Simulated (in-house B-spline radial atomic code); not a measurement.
Radial electron density of Bh II (Bh+), [Rn] 5f14 6d4 7s2. Level of theory: Dirac-Kohn-Sham BP86, spherical fractional occupations, Fermi nucleus of rms radius 5.97332 fm; calculated with a B-spline radial code for spherical atoms.

Columns: r (bohr), 4πr²n(r) (electrons per bohr), bar.

```
0.000187    6.684 #
0.000235    9.275 ##
0.000296    12.72 ###
0.000373    17.21 ####
 0.00047    23.03 #####
0.000591     30.4 ######
0.000745    39.82 ########
0.000938    51.46 ##########
 0.00118    65.59 #############
 0.00149    82.61 #################
 0.00187    101.6 #####################
 0.00236    122.7 #########################
 0.00297    143.9 #############################
 0.00374    163.3 #################################
  0.0047    177.9 ####################################
 0.00592    185.2 ######################################
 0.00746    183.3 #####################################
 0.00939    173.7 ###################################
  0.0118    162.1 #################################
  0.0149    157.5 ################################
  0.0187    167.4 ##################################
  0.0236    190.7 #######################################
  0.0297    211.5 ###########################################
  0.0374    211.2 ###########################################
  0.0471    189.9 #######################################
  0.0593    176.7 ####################################
  0.0746    194.9 ########################################
   0.094    216.2 ############################################
   0.118      194 #######################################
   0.149    151.8 ###############################
   0.188    153.2 ###############################
   0.236    165.6 ##################################
   0.297    126.6 ##########################
   0.374    75.72 ###############
   0.471    64.29 #############
   0.594    62.51 #############
   0.747    46.92 ##########
   0.941    30.06 ######
    1.18    18.55 ####
    1.49    10.41 ##
    1.88    5.611 #
    2.36    3.155 #
    2.98    1.595 
    3.75   0.6037 
    4.72   0.1436 
    5.94  0.01916 
    7.48 0.001336 
    9.42 4.003e-05
```

On this grid the curve has 4 maxima, near 0.00592, 0.0297, 0.094, 0.236 bohr.

The 6d5/2 radial function P(r) = rR(r), positive near the nucleus, with its small component Q(r) (sign convention: Q ≈ (P' + κP/r)/2c):

```json
{"r (bohr)": "0.00592", "P": "0.001379", "Q": "-0.0001808"}
{"r (bohr)": "0.00939", "P": "0.00465", "Q": "-0.0006071"}
{"r (bohr)": "0.0149", "P": "0.01462", "Q": "-0.001903"}
{"r (bohr)": "0.0236", "P": "0.04087", "Q": "-0.005331"}
{"r (bohr)": "0.0374", "P": "0.09524", "Q": "-0.01263"}
{"r (bohr)": "0.0593", "P": "0.1615", "Q": "-0.02283"}
{"r (bohr)": "0.094", "P": "0.1363", "Q": "-0.0258"}
{"r (bohr)": "0.149", "P": "-0.08631", "Q": "-0.008221"}
{"r (bohr)": "0.236", "P": "-0.2254", "Q": "0.01372"}
{"r (bohr)": "0.374", "P": "0.1289", "Q": "0.006332"}
{"r (bohr)": "0.594", "P": "0.3214", "Q": "-0.009118"}
{"r (bohr)": "0.941", "P": "-0.2525", "Q": "-0.003066"}
{"r (bohr)": "1.49", "P": "-0.7403", "Q": "0.004513"}
{"r (bohr)": "2.36", "P": "-0.6278", "Q": "0.003989"}
{"r (bohr)": "3.75", "P": "-0.2661", "Q": "0.001469"}
{"r (bohr)": "5.94", "P": "-0.04774", "Q": "0.0002315"}
{"r (bohr)": "9.42", "P": "-0.002516", "Q": "1.087e-05"}
```

Run time: the run behind this took 3.8 s (wall time) on one thread (processor not recorded).
